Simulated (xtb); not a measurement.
Au2, singlet, geometry from GFN2-xTB (such geometries of metal compounds can be far from the true shape), atoms displaced at random by about 0.06 Å a coordinate; GFN2-xTB (xtb).

A correct input:

The xtb input:
```
$ xtb mol.xyz --gfn 2 --chrg 0 --uhf 0 --opt --json

# file mol.xyz
2

Au    -0.05804959     0.03106513    -1.21302673
Au     0.04708609    -0.01030722     1.27904752
```

It converges to -7.74608 Eh.

Edit:
```diff
-$ xtb mol.xyz --gfn 2 --chrg 0 --uhf 0 --opt --json
+$ xtb mol.xyz --gfn 2 --chrg 0 --uhf 0 --opt --cycles 2 --json
```

Task: What happens when this is run?

Result: --cycles 2 caps the optimiser at two cycles, which would usually stop it early. This starting bond length is already close to the minimum and the optimisation converges in one step, so the cap is never reached. The program gives the same energy as the correct input, -7.74608 Eh, so here the slip does no harm.

Edit:
```diff
-$ xtb mol.xyz --gfn 2 --chrg 0 --uhf 0 --opt --json
+$ xtb mol.xyz --gfn 2 --chrg 0 --uhf 0 --opt --charge=0 --json
```

Task: What does the program do after this edit?

Result: An option is misspelt. The program ignores the option; the run is otherwise unchanged.

Edit:
```diff
-$ xtb mol.xyz --gfn 2 --chrg 0 --uhf 0 --opt --json
+$ xtb mol.xyz --gfn 3 --chrg 0 --uhf 0 --opt --json
```

Task: What happens when this is run?

Result: --gfn 3 names no method. The program accepts it and gives the same energy as the correct input, -7.74608 Eh, so here the slip does no harm.
